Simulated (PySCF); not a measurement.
**Working out the ionisation energy of Pu**

Pu [Rn] 5f6 7s2 (7F) → Pu+ [Rn] 5f6 7s1 (8F). Calculation: PySCF 2.14, in cc-pVDZ-X2C (9s8p6d4f1g, 100 functions); the spin-free X2C one-electron Hamiltonian (Gaussian nucleus). Frozen: [Kr] 4d10 4f14. Energies in hartree (1 hartree = 27.21139 eV):

```csv
part,Pu (lower),Pu+ (upper)
UHF,-29566.192866,-29566.018862
MP2 opposite-spin,-0.536827,-0.504997
MP2 same-spin,-0.375304,-0.367922
```

What does Hartree-Fock give?

(-29566.018862) − (-29566.192866) = 0.174004 hartree = 4.735 eV.

What do MP2 and SCS-MP2 (6/5 opposite-spin, 1/3 same-spin) give?

The opposite-spin parts differ by 0.866 eV and the same-spin parts by 0.201 eV. MP2: 4.735 + (0.866) + (0.201) = 5.802 eV. SCS-MP2: 4.735 + 1.2 × (0.866) + (0.201)/3 = 5.841 eV.

A first-order spin-orbit estimate adds 0.022 eV to MP2 (valence and next inner shell), giving 5.824 eV against 6.026 eV (measured; NIST Atomic Spectra Database, ionization energies).

A double-zeta basis recovers only part of the correlation energy.

What remains against the reference includes basis incompleteness, the frozen core and correlation beyond second order.
